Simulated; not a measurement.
**Which method gave which barrier?**

Saddle point of CH10OSi2, singlet (Si₂H₆O ([SiH3][O][SiH3]) + CH₄ → CH₈OSi₂ ([CH3][SiH2][O][SiH3]) + H₂; bonds formed: Si1–C8, H2–H7; bonds broken: Si1–H2, H7–C8), PBE0-D4/def2-TZVP structure:

Si1  (-0.234, 0.805, 0.181)
H2  (1.082, -0.305, 0.003)
O3  (-0.967, -0.383, 1.054)
Si4  (-0.408, -1.772, 1.744)
H5  (-1.486, 1.523, -0.200)
H6  (0.678, 1.750, 0.861)
H7  (0.842, 0.241, -0.915)
C8  (0.320, 1.085, -1.891)
H9  (0.779, -1.513, 2.600)
H10  (-1.510, -2.311, 2.578)
H11  (-0.047, -2.769, 0.703)
H12  (0.270, 2.173, -1.861)
H13  (-0.545, 0.676, -2.415)
H14  (1.227, 0.799, -2.441)
(Å)

Computed with an electronic-structure code (basis: def2-TZVPP, with def2-QZVPP for the basis limit); correlated methods freeze the cores. Extrapolation: Hartree–Fock as exp(−7.88 √X), correlation as X^−2.97. Four methods, as single points on the PBE0-D4 structures, gave these electronic barriers from the start structure: 62.72, 67.63, 79.68, 96.23 kcal/mol.

Question: The methods were, in alphabetical order, BHLYP-D4, HF, PBE-D4, PBE0-D4. Which gave which? (A judgement: the text doesn't fix the answer.)

Answer: The calculation gives: PBE-D4 62.72; PBE0-D4 67.63; BHLYP-D4 79.68; HF 96.23 kcal/mol. For comparison, CCSD(T) at an estimated basis limit (MP2 extrapolated from triple and quadruple zeta, plus CCSD(T) − MP2 in triple zeta) gives 73.90 kcal/mol.

The T1 diagnostic stays at or below 0.012.

Labels in which every atom is bracketed show which atoms are joined, not bond orders.

For scale, one of the runs: CCSD(T)/def2-TZVPP, 286 basis functions, launched by `dft run in.yaml --threads 8 --pin off --events-out ev --progress --plain --max-ram 19148MiB`. Hardware: 8 CPU threads of an Arm Neoverse V1, shared host. Wall time 110 s; peak host memory 8.3 GiB.
